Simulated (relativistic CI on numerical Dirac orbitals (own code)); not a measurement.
Calculated levels, Cf³⁰⁺

Calculated at this level of theory: Dirac-Coulomb-Breit CI, orbitals from a KLI potential per configuration, model QED (radiative potential, 1s self-energy scaled to tabulated hydrogen-like ionisation energies), unscaled Slater integrals (own radial code, finite nucleus).

CI space (outside the closed core [Kr] 4d10): 4f¹⁴5s²5p⁶, 4f¹⁴5s²5p⁵5d, 4f¹⁴5s5p⁶5d, 4f¹⁴5s²5p⁵5f, 4f¹⁴5s²5p⁵5g, 4f¹⁴5s5p⁶5f, 4f¹⁴5s²5p⁵6s, 4f¹⁴5s5p⁶5g, 4f¹⁴5s²5p⁵6p, 4f¹³5s²5p⁶5d, 4f¹⁴5s5p⁶6s, 4f¹⁴5s²5p⁵6d, 4f¹⁴5s5p⁶6p, 4f¹⁴5s²5p⁵6f, 4f¹⁴5s²5p⁵7s, 4f¹⁴5p⁶5d5f, 4f¹⁴5p⁶5d², 4f¹⁴5p⁵5d³, 4f¹⁴5p⁵5d²5f, 4f¹⁴5p⁵5d²5g, 4f¹⁴5p⁵5d²6s, 4f¹⁴5p⁶5f², 4f¹⁴5p⁵5d5f², 4f¹⁴5p⁵5f³, 4f¹⁴5p⁵5f²5g, 4f¹⁴5p⁵5f²6s, 4f¹⁴5p⁶5g², 4f¹⁴5p⁵5d5g², 4f¹⁴5p⁵5f5g², 4f¹⁴5p⁵5g³, 4f¹⁴5p⁵5g²6s. Double excitations out of closed p, d and f shells are left out; levels of such configurations are missing from the list, as are those of other unlisted configurations, and high levels can miss mixing partners. These lack a partner that the ground configuration has and come out too high: 4f¹⁴5s²5p⁵6p, 4f¹³5s²5p⁶5d, 4f¹⁴5s²5p⁵6d, 4f¹⁴5s²5p⁵6f, 4f¹⁴5s²5p⁵7s.

```tsv
No.	Configuration	Term	J	E (eV)	%	Landé g	Lifetime (s)	jj configuration (%)
1	4f¹⁴5s²5p⁶	¹S	0	0.000	100			closed (100)
2	4f¹⁴5s²5p⁵5d	³P°	0	115.464	100			5p3/2^3 5d3/2 (100)
3	4f¹⁴5s²5p⁵5d	³P°	1	118.963	71	1.213	1.82e-10	5p3/2^3 5d3/2 (94)
4	4f¹⁴5s²5p⁵5d	³F°	3	120.822	56	1.071	2.37e-02	5p3/2^3 5d3/2 (100)
5	4f¹⁴5s²5p⁵5d	³D°	2	121.761	54	1.080	7.47e-03	5p3/2^3 5d3/2 (99)
6	4f¹⁴5s²5p⁵5d	³F°	4	135.911	100	1.248	4.89e-05	5p3/2^3 5d5/2 (100)
7	4f¹⁴5s²5p⁵5d	¹D°	2	137.747	48	1.200	2.27e-05	5p3/2^3 5d5/2 (99)
8	4f¹⁴5s²5p⁵5d	³D°	3	141.490	69	1.229	2.29e-05	5p3/2^3 5d5/2 (100)
9	4f¹⁴5s²5p⁵5d	¹P°	1	154.106	50	0.927	9.26e-13	5p3/2^3 5d5/2 (92)
10	4f¹⁴5s²5p⁵5d	³F°	2	221.367	73	0.768	8.95e-08	5p1/2 5p3/2^4 5d3/2 (100)
11	4f¹⁴5s²5p⁵5d	¹P°	1	234.817	49	0.852	3.17e-13	5p1/2 5p3/2^4 5d3/2 (97)
12	4f¹⁴5s²5p⁵5d	³P°	2	239.756	45	1.275	8.76e-08	5p1/2 5p3/2^4 5d5/2 (100)
13	4f¹⁴5s²5p⁵5d	³F°	3	241.299	42	1.109	8.53e-08	5p1/2 5p3/2^4 5d5/2 (100)
14	4f¹⁴5s²5p⁵5f	³D	1	285.187	84	0.497	2.85e-12	5p3/2^3 5f5/2 (84)
15	4f¹⁴5s²5p⁵5f	³D	2	289.336	67	1.059	1.94e-12	5p3/2^3 5f5/2 (67)
16	4f¹⁴5s²5p⁵5f	³G	4	293.098	57	1.039	1.02e-12	5p3/2^3 5f5/2 (100)
17	4f¹⁴5s²5p⁵5f	³F	3	294.474	59	1.095	1.14e-12	5p3/2^3 5f5/2 (78)
18	4f¹⁴5s²5p⁵5f	³G	5	295.549	100	1.198	1.23e-12	5p3/2^3 5f7/2 (100)
19	4f¹⁴5s²5p⁵5f	¹F	3	296.711	60	1.055	1.32e-12	5p3/2^3 5f7/2 (75)
20	4f¹⁴5s²5p⁵5f	³F	4	300.175	69	1.171	1.19e-12	5p3/2^3 5f7/2 (100)
21	4f¹⁴5s²5p⁵5f	¹D	2	302.712	59	0.893	1.26e-12	5p3/2^3 5f7/2 (69)
22	4f¹⁴5s5p⁶5d	³D	1	314.701	84	0.497	3.70e-13	5s 5d3/2 (84)
23	4f¹⁴5s5p⁶5d	³D	2	315.238	59	1.105	4.88e-13	5s 5d3/2 (87)
24	4f¹⁴5s²5p⁵6s	³P°	2	321.000	100	1.498	5.49e-09	5p3/2^3 6s (100)
25	4f¹⁴5s²5p⁵6s	¹P°	1	322.568	66	1.168	6.07e-13	5p3/2^3 6s (100)
26	4f¹⁴5s5p⁶5d	³D	3	328.842	94	1.315	5.11e-13	5s 5d5/2 (94)
27	4f¹⁴5s5p⁶5d	¹D	2	333.618	71	1.045	5.29e-13	5s 5d5/2 (96)
28	4f¹⁴5s²5p⁵6p	³P	1	359.225	48	1.534	8.06e-13	5p3/2^3 6p1/2 (100)
29	4f¹⁴5s²5p⁵6p	³D	2	360.049	50	1.161	7.91e-13	5p3/2^3 6p1/2 (100)
30	4f¹⁴5s²5p⁵5f	³G	3	395.036	72	0.825	1.01e-12	5p1/2 5p3/2^4 5f5/2 (100)
```

Energies count from the lowest computed level; ° marks odd parity; lifetimes are radiative, by E1, M1, E2, M2, E3 decay to levels of this space only; some are left blank where a channel outside the calculation adds to the decay or the decay crosses a small, uncertain gap. Filled j subshells are mostly left out of the jj labels.

The mean weight of the leading LS term, summed over parents, in these 30 levels is 69 %, and that of the leading jj configuration (from the same eigenvectors) 94 %, so jj coupling describes them better and the LS labels are nominal.

At this charge energies of transitions that change n are usually good to better than 1 %, and those within a shell (Δn = 0) to a few per cent.

LS names give the leading component of a level, which can be under half, so a name can repeat, a term be missing and a line seem to break the LS rules.

Run time: the run behind this took 6.5 s (wall time) on one thread of Arm Neoverse V2. The host was shared with other jobs.
